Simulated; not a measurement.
Species: C₅H₁₀N, net charge 0, doublet state. It need not be the lowest isomer of its formula. 
Geometry from a B3LYP-D3(BJ)/def2-TZVP optimisation:
```xyz
16

C     -1.5866     0.3758     0.1232
C     -1.2011    -1.0802    -0.2538
C      0.3261    -1.0737    -0.4482
C      0.8119     0.1047     0.4260
C     -0.2682     1.1707     0.1329
N      2.1524     0.5258     0.1706
H     -2.0513     0.4024     1.1096
H     -2.3046     0.8072    -0.5746
H     -1.4771    -1.7660     0.5482
H     -1.7137    -1.4242    -1.1523
H      0.5820    -0.8605    -1.4906
H      0.8026    -2.0152    -0.1775
H      0.7373    -0.1878     1.4796
H     -0.2563     1.9837     0.8578
H     -0.0703     1.6027    -0.8529
H      2.1918     0.7931    -0.8214
```
Charge 0, spin multiplicity 2.

Dipole moments at this geometry, in debye (magnitudes).

```tsv
level	program	dipole (D)
SVWN5/def2-TZVPD	unnamed code	___
PBE/def2-TZVPD	unnamed code	2.40
revPBE/def2-TZVPD	unnamed code	2.36
r2SCAN/def2-TZVPD	unnamed code	2.31
B97M-V/def2-TZVPD	unnamed code	2.24
B3LYP/def2-TZVPD	unnamed code	2.33
BHLYP/def2-TZVPD	unnamed code	2.24
r2SCANh/def2-TZVPD	unnamed code	2.28
r2SCAN0/def2-TZVPD	unnamed code	2.24
HSE06/def2-TZVPD	unnamed code	2.28
CAM-B3LYP/def2-TZVPD	unnamed code	2.32
LC-wPBE/def2-TZVPD	unnamed code	2.29
CCSD(T)/aug-cc-pVDZ	unnamed code	___
```

Q: Complete the blanks.

A: 
- SVWN5/def2-TZVPD, dipole (D): 2.57
- CCSD(T)/aug-cc-pVDZ, dipole (D): 2.25
